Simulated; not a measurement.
Results of a calculation; reference values are marked as such.
Ti4+, 18 electrons, occupied as [Ne] 3s1 3p6 3d1 (not the ground configuration).

Level of theory: scalar-relativistic Kohn-Sham, PBE, spin-polarised, spherical densities, finite nucleus; open shells are filled with parallel spins first; Fermi nuclear charge, rms radius 3.5921 fm (a radial shooting solver on a logarithmic mesh with Libxc functionals).

Energy parts (hartree):
part                       energy
total                  -847.99610
kinetic                 855.24402
electron-nucleus      -1979.89508
Hartree                 316.99329
exchange-correlation    -40.33833

Orbitals (lengths in bohr, moments of r in powers of bohr; <r^-3> diverges for s and p1/2; r(max) is where P^2 peaks):
orbital  occ.  eigenvalue (hartree)   r(max)  <r^-3>      <r>
1s up       1             -181.0994  0.04555       -  0.06959
1s down     1             -181.0824  0.04555       -  0.06959
2s up       1             -21.87785   0.2688       -   0.3248
2s down     1             -21.84508   0.2688       -   0.3245
2p up       3             -18.47385   0.2195   264.9   0.2897
2p down     3             -18.44441   0.2194   265.2   0.2894
3s up       1              -4.28371   0.8556       -   0.9700
3s down     0              -4.17028   0.8572       -   0.9748
3p up       3              -3.37909   0.8783   34.37    1.019
3p down     3              -3.27130   0.8808   33.92    1.027
3d up       1              -2.00388   0.8723   3.124    1.129
3d down     0              -1.90844   0.8788   3.062    1.149

The highest occupied level is 3d up at -54.528 eV. The configuration is held as typed, so some empty levels lie below it. The density falls to 0.001 e/bohr^3 at r = 2.61 bohr. The electron density at the nucleus is 8498 e/bohr^3 (large components only).

The run behind this took 0.16 s on one thread (processor not recorded).
